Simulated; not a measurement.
The gradient vanishes at this geometry of Si(Me)3(Vi) (point group Cs).

```xyz
18

C      2.1649    -0.8730     1.0857
C      1.5384     0.2043     0.5861
Si    -0.2090     0.1794    -0.1262
C     -0.6494     1.9184    -0.6969
C     -1.4194    -0.3917     1.2011
C     -0.2752    -1.0157    -1.5822
H      3.1825    -0.8282     1.4942
H      1.6877    -1.8624     1.1121
H      2.0931     1.1558     0.5997
H     -1.6667     1.9561    -1.1204
H      0.0478     2.2733    -1.4740
H     -0.6104     2.6359     0.1395
H     -1.4132     0.2905     2.0668
H     -2.4501    -0.4355     0.8110
H     -1.1579    -1.3972     1.5700
H      0.4160    -0.7072    -2.3834
H      0.0107    -2.0344    -1.2722
H     -1.2899    -1.0685    -2.0110
```
Charge 0, spin multiplicity 1.

Q: Is this stationary point a minimum or a saddle point for r2SCAN/def2-SVP, unrestricted as run? Give the evidence from the Hessian.

A: First-order saddle, 69i cm⁻¹. Modes (cm⁻¹): 69i, 139, 158, 172, 177, 180 (the lowest ones). The lowest imaginary mode moves mainly H8, H9. Stepping along it and relaxing lowers the energy by 5.33 kJ/mol: the bonds are kept, in a shape that is tetrahedral (that point against this one: another conformation, C–C–Si–C torsions 0/121° against 60/180°), and the point group is then Cs (minimum). At this point <S²> = 0.00.
